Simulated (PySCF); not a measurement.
Predicted microwave data (PBE0/pcSseg-1 in PySCF (dipole) on a GFN2-xTB geometry, gas phase) for one isomer of C5H6F3N:

| Item | Value |
| --- | --- |
| Rotational constants | A = 2572, B = 1230, C = 999.8 MHz |
| Dipole components | \|μa\| = 2.99 D, \|μb\| = 1.44 D, \|μc\| = 0.23 D |
| Inertial defect | -101.71 u·Å² |
| κ | -0.71 |

**Question.** Which structure is it? (One computed conformer of each.)
A. `[H]/[N:4]=[CH:3]/[C:2](=[CH2:1])[CH2:5][C:6]([F:7])([F:8])[F:9]` with C1–C2–C3–N4 174°, C1–C2–C5–C6 77°
B. `[CH:1]#[C:2][C@:3]([CH3:4])([NH2:5])[C:6]([F:7])([F:8])[F:9]` with C2–C3–N5–H -59° and 62°
C. `FC(F)(F)C1=NCCC1`

**Answer.** A. It is [H]/N=C/C(=C)CC(F)(F)F, an asymmetric top, point group C1. The candidates at the same level (rigid rotor, commonest isotopes):

| SMILES | A (MHz) | B (MHz) | C (MHz) | μa (D) | μb (D) | μc (D) | Δ (u·Å²) | point group | rotor |
| --- | --- | --- | --- | --- | --- | --- | --- | --- | --- |
| [H]/N=C/C(=C)CC(F)(F)F | 2572 | 1230 | 999.8 | 2.99 | 1.44 | 0.23 | -101.71 | C1 | asymmetric top |
| FC(F)(F)C1=NCCC1 | 3255 | 1151 | 1016 | 3.23 | 1.69 | 0.00 | -97.24 | near Cs | asymmetric top |
| C#C[C@](C)(N)C(F)(F)F | 2150 | 1499 | 1330 | 2.68 | 0.94 | 0.20 | -192.00 | C1 | asymmetric top |

`C#C[C@](C)(N)C(F)(F)F` has C 33 % too high; `FC(F)(F)C1=NCCC1` has A 27 % too high. No structure here is proved a minimum.

Time and hardware: 3 timed runs behind this (PBE0/pcSseg-1 NMR shielding; inputs of 15 atoms) took 22 to 29 s of wall time each, on one thread (processor not recorded).
